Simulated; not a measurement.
A set of 12 reactions (ligand exchange), with CCSD(T)/CBS values in kJ/mol:

| reaction | ΔE |
| --- | --- |
| `OC([SiH3])[AsH2]` + `[OH][Mg][SH]` → `[SiH3][O][Mg][SH]` + `OC[AsH2]` | -128.8 |
| `C[Si](O)(O)[SiH3]` + `NC(O)(O)F` → `NC(O)(F)O[SiH3]` + `C[SiH](O)O` | -97.9 |
| `N[SiH2]CBCl` + `[NH2][GeH2][OH]` → `N[SiH2][O][GeH2][NH2]` + `CBCl` | -118.0 |
| `C=C([SiH3])Br` + `O[SiH](F)[SeH]` → `F[SiH]([SeH])O[SiH3]` + `C=CBr` | -94.5 |
| `NB(Cl)Cl` + HBr → `ClB(Cl)Br` + NH₃ | 56.4 |
| `CO[SiH](C)F` + CH₃SH → `CO[SiH](F)SC` + CH₄ | -61.6 |
| `N#[C][InH2]` + CH₃OH → `C[O][InH2]` + `C#N` | 10.3 |
| `[AlH2][O][SiH2][AlH2]` + `CC(N)=S` → `CC(=S)[NH][AlH2]` + `[AlH2][O][SiH3]` | -106.4 |
| `FBBF` + `O[SiH2][SiH3]` → `FBO[SiH2][SiH3]` + `BF` | -193.8 |
| `Cl[SiH2][CH2][GaH2]` + `N=CO` → `O/C=N/[SiH2]Cl` + `[CH3][GaH2]` | -33.1 |
| `[OH][GeH2][S]S` + H₂S → `[OH][GeH2][SH]` + `SS` | 2.5 |
| `[AlH2][O][GaH2]` + `O[Si](O)(O)O` → `O[Si](O)(O)[O][AlH2]` + `[OH][GaH2]` | -9.5 |

Computed with an electronic-structure code on PBE0-D4/def2-TZVP structures; ΔE is electronic, products minus reactants. CCSD(T)/CBS adds triple-zeta CCSD(T) − MP2 to the extrapolated MP2 energy (def2 sets, frozen cores). This one scheme is used for every species. DFT in def2-TZVPP. B3LYP here is the variant with VWN-RPA as its local correlation; programs differ in this. Elements past krypton have def2 core potentials. For As, Br, Ga, Ge, In, Mg, Se outer-core shells are correlated without core-valence functions, which leaves a few kJ/mol of doubt a bond. Scalar relativity is left out up to krypton. One conformer a species, not always the lowest. Close contacts that the SMILES don't draw, and that count in the energies: Ga···Cl 2.78 Å in `Cl[SiH2][CH2][GaH2]`.

(1) Give the mean, mean absolute and largest difference (level minus CCSD(T)/CBS, kJ/mol) for: r2SCAN-D4, PBE0-D4, B3LYP-D4, ωB97X-V, B2PLYP, PBE0, B3LYP, HF/def2-TZVPP, MP2/def2-TZVPP, SCS-MP2/def2-TZVPP, SCS-MP2/def2-QZVPP, HF/CBS(def2), MP2/CBS(def2), CCSD/CBS(def2). (Estimate.)

The largest T1 diagnostic in the set is 0.017, for `C[O][InH2]` (customary mark 0.02).

CCSD(T)/CBS is a level of theory with its own doubt, and the functionals carry their triple-zeta basis error, so these figures describe this set and don't rank the functionals.

## Answers

(1) The program gave:
```
             level  mean  mean absolute  largest
         r2SCAN-D4   1.0            2.9      7.5
           PBE0-D4   6.5            7.1     19.5
          B3LYP-D4  -0.5            3.0     -8.9
           ωB97X-V   1.9            3.4      7.9
            B2PLYP  -1.9            3.9    -11.2
              PBE0   6.7            7.9     21.1
             B3LYP  -0.3            5.6    -15.5
     HF/def2-TZVPP  -7.1           16.0    -28.3
    MP2/def2-TZVPP  -2.1            3.9    -11.9
SCS-MP2/def2-TZVPP  -3.3            5.4    -12.1
SCS-MP2/def2-QZVPP  -3.9            4.6    -12.4
      HF/CBS(def2)  -8.2           16.9    -30.7
     MP2/CBS(def2)  -2.8            3.7    -10.2
    CCSD/CBS(def2)  -0.6            2.4     -4.0
```

Wall-clock times of runs on species here (2 to 13 atoms): PBE0-D4/def2-TZVPP single point (48 runs), 0.25 to 7 s each on 2 to 4 threads, plus one NVIDIA H100 GPU for 3 of the runs; B3LYP-D4/def2-TZVPP single point (48 runs), 0.25 to 11 s each on 2 to 4 threads, plus one NVIDIA H100 GPU for 3 of the runs; wB97X-V/def2-TZVPP single point (48 runs), 0.45 to 18 s each on 2 to 4 threads, plus one NVIDIA H100 GPU for 3 of the runs; MP2/def2-QZVPP single point (36 runs), 3.8 to 64 s each on 2 to 4 threads, plus one NVIDIA H100 GPU for 3 of the runs; CCSD(T)/def2-TZVPP single point (48 runs), 0.3 s to 8.5 min each on 2 to 4 threads, plus one NVIDIA H100 GPU for 7 of the runs; PBE0-D4/def2-TZVP vibrational analysis (37 runs), 1.7 s to 6 min each on 2 to 4 threads. They ran on various AMD EPYC, Arm Neoverse and Intel Xeon processors (where recorded). Some hosts and some GPUs were shared, so the times are rough. The program was a development build.
